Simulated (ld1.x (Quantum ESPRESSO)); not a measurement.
## Fm (Z = 100), TM semilocal: configuration errors across variants

fermium, norm-conserving Troullier–Martins (semilocal form), made with ld1.x (Quantum ESPRESSO) 7.5 (Wu–Cohen, scalar-relativistic). Core [Xe] 4f14 5d10, reference 5f12 6s2 6p6 6d0 7s1.5 7p0 (charge +0.5). Waves: 6s (bound): rc 2.05 bohr; 6p (bound): rc 2.45 bohr; 6d (bound, empty): rc 0.90 bohr; 5f (bound): rc 1.10 bohr. Local part: the f channel. Core correction: none.

Occupied shells without a wave of their own: 7s. They enter only through the test configuration that unscreens the potential.

All-electron excitation energies from the reference (eV): (1) 5f12 6s2 6p6 6d0 7s2 7p0 -2.686; (2) 5f12 6s2 6p6 6d0 7s1 7p0 4.043; (3) 5f12 6s2 6p6 6d0 7s0 7p0 16.533; (4) 5f12 6s2 6p5 6d0 7s2 7p0 27.370; (5) 5f11 6s2 6p6 6d0 7s0 7p0 43.725.

For the base: The 6d radius (0.90 bohr) lies inside the outermost node of the all-electron wave (0.91 bohr), which a nodeless pseudo-wave cannot match soundly.

A semilocal file is local in each channel, so a ghost entry of none says nothing of the separable form that plane-wave codes build from it.

For the base: The 7s level has no wave, so the channel is fitted at the deeper level alone: the likely source of the large errors.

On the changes marked as counting shells twice: ld1.x takes every shell without a wave as core, so the model core holds the marked electrons as well and exchange and correlation see them twice. This cancels in the reference configuration, but the file is broken for other ones, and its errors say nothing about a proper core correction.

3 further variants failed, have other tests or too few solved ones, and are left out.

The file “base” misses its own reference levels by 2.0 eV. The file “core correction a·sin(br)/r model core inside 1.10 bohr (7s counted twice)” misses its own reference levels by 2.0 eV. The file “wave 5f (bound): rc 1.10 bohr becomes 5f (bound): rc 1.40 bohr” misses its own reference levels by 2.0 eV. The file “wave 6d (bound): rc 0.90 bohr becomes 6d (bound): rc 1.28 bohr” misses its own reference levels by 2.0 eV.

Errors AE − PS in meV (a dash: test not solved or not reliable):

```csv
change,(1),(2),(3),(4),(5),bound ghosts
base,+846,-1136,-4437,+1284,-6550,not determined
core correction a·sin(br)/r model core inside 1.10 bohr (7s counted twice),+807,-1176,-4750,+1271,-7014,not determined
wave 5f (bound): rc 1.10 bohr becomes 5f (bound): rc 1.40 bohr,+846,-1136,-4436,+1288,-6555,not determined
wave 6d (bound): rc 0.90 bohr becomes 6d (bound): rc 1.28 bohr,+846,-1136,-4437,+1284,-6550,none
```

Give the same row for: wave 6p (bound): rc 2.45 bohr becomes 6p (bound): rc 2.90 bohr.

+846, -1136, -4435, +1281, -6512; bound ghosts: not determined.

Run times: 5 timed runs behind this took 2.7 to 2.8 s of wall time each (median 2.7 s), on one thread (processor not recorded).
